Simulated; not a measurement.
Polarisability of the nobelium ion No2+, [Rn] 5f14, at imaginary frequency. Calculated with a radial shooting solver on a logarithmic mesh with Libxc functionals: non-relativistic Kohn-Sham, LDA (Slater exchange, Perdew-Wang correlation), spin-polarised, spherical densities, point nucleus; relativity is left out, which matters for an element this heavy. Response by self-consistent Sternheimer equations with the Hartree and adiabatic LDA kernel.

w (hartree),alpha1(iw) (bohr^3),alpha2(iw) (bohr^5)
0.00266,7.883,23.47
0.0143,7.881,23.46
0.0360,7.874,23.45
0.0697,7.849,23.41
0.118,7.787,23.29
0.186,7.652,23.04
0.280,7.385,22.52
0.413,6.900,21.52
0.605,6.108,19.74
0.892,4.977,16.84
1.35,3.628,12.76
2.12,2.312,8.103
3.59,1.242,4.043
6.94,0.5022,1.448
17.5,0.1167,0.2888

Static values: alpha1 = 7.883 bohr^3 (1.168 angstrom^3; uncoupled 16.29), alpha2 = 23.47 bohr^5, alpha3 = 181.4 bohr^7. C6 = 59.81, C8 = 962.2, triple-dipole C9 = 329.3 atomic units. One-pole (London) frequency 4 C6 / (3 alpha1^2) = 1.283 hartree, against 1.070 for minus the highest occupied eigenvalue. The dipole shielding factor is 0.981, as the force sum rule N/Z = 0.980 demands.

Run time: the calculation behind this took 1.9 s (wall time) on one thread (processor not recorded).
